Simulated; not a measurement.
Results of a calculation; reference values are marked as such.
Question: At LXXXV, configuration 1s1. Level of theory: Dirac Kohn-Sham, PBE, spin-unpolarised, spherical densities, point nucleus (a radial shooting solver on a logarithmic mesh with Libxc functionals). Some entries of the table are withheld. Estimate them.

orbital,occ.,eigenvalue (eV),<1/r> (bohr^-1)
1s1/2,1,(1),108.3
2s1/2,0,(2),28.54
2p1/2,0,(3),(4)
2p3/2,0,(5),(6)

Answer: 
(1) 1s1/2 eigenvalue (eV): -109360.8
(2) 2s1/2 eigenvalue (eV): -27913.10
(3) 2p1/2 eigenvalue (eV): -27839.08
(4) 2p1/2 <1/r> (bohr^-1): 28.48
(5) 2p3/2 eigenvalue (eV): -24761.95
(6) 2p3/2 <1/r> (bohr^-1): 22.22

Cost: the run behind this took 0.04 s of wall time on one thread (processor not recorded).
